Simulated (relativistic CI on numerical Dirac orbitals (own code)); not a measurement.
# What each ingredient does to the levels of Md⁹⁸⁺

Base calculation: Dirac-Coulomb-Breit CI, KLI orbitals optimised for each configuration, model QED (radiative potential, 1s self-energy scaled to tabulated hydrogen-like ionisation energies), unscaled Slater integrals.

CI space (outside the closed core 1s2): 2s, 2p, 3s, 3p, 3d, 4s, 4p, 4d, 4f, 5s, 5p, 5d, 5f, 5g. Levels of other configurations are missing.

Variants: (1) P86 correlation estimate; (2) non-relativistic limit; (3) one mean potential for all configurations. Shifts of the energy above 2s ²S1/2, in eV, for the lowest level and the first level of each name with at least 55 % of one term (blank where a level changes its place among those of its configuration and J or its character, or is not in the variant):

```csv
Level,Base,Δ(1),Δ(2),Δ(3)
2s ²S1/2,0.0,0.0,0.0,0.0
2p ²P°1/2,326.2,-0.2,-137.8,+0.9
2p ²P°3/2,7012.6,-0.2,-6824.2,+0.5
3s ²S1/2,23934.7,+1.0,-5219.7,-0.5
3p ²P°1/2,24015.5,+1.0,-5247.6,-0.4
3p ²P°3/2,26016.3,+1.0,-7248.5,-0.4
3d ²D3/2,26024.9,+1.2,-7234.1,-0.7
3d ²D5/2,26498.2,+1.2,-7707.4,-0.7
4s ²S1/2,31969.3,+1.6,-6727.2,-0.7
4p ²P°1/2,32000.6,+1.6,-6736.6,-0.6
4p ²P°3/2,32831.8,+1.6,-7567.8,-0.6
4d ²D3/2,32835.8,+1.6,-7562.3,-0.8
4f ²F°5/2,33037.3,+1.7,-7763.3,-0.8
4d ²D5/2,33037.7,+1.6,-7764.2,-0.7
4f ²F°7/2,33132.1,+1.7,-7858.0,-0.8
5s ²S1/2,35556.3,+1.9,-7298.1,-0.7
5p ²P°1/2,35571.6,+1.9,-7302.2,-0.6
5p ²P°3/2,35990.6,+1.9,-7721.3,-0.7
5d ²D3/2,35992.7,+1.9,-7718.6,-0.8
5f ²F°5/2,36096.0,+2.0,-7821.6,-0.8
5d ²D5/2,36096.2,+1.9,-7822.1,-0.8
5g ²G7/2,36144.8,+2.0,-7870.3,-0.8
```

At this charge energies of transitions that change n are usually good to better than 1 %, and those within a shell (Δn = 0) to a few per cent.

Ionisation energy from the two ground configurations alone: base 41535.1 eV. The NIST ASD value (theoretical) is 41548 eV.

Run times: 4 timed runs behind this took 0.18 to 0.8 s of wall time each, on one thread (processor not recorded).
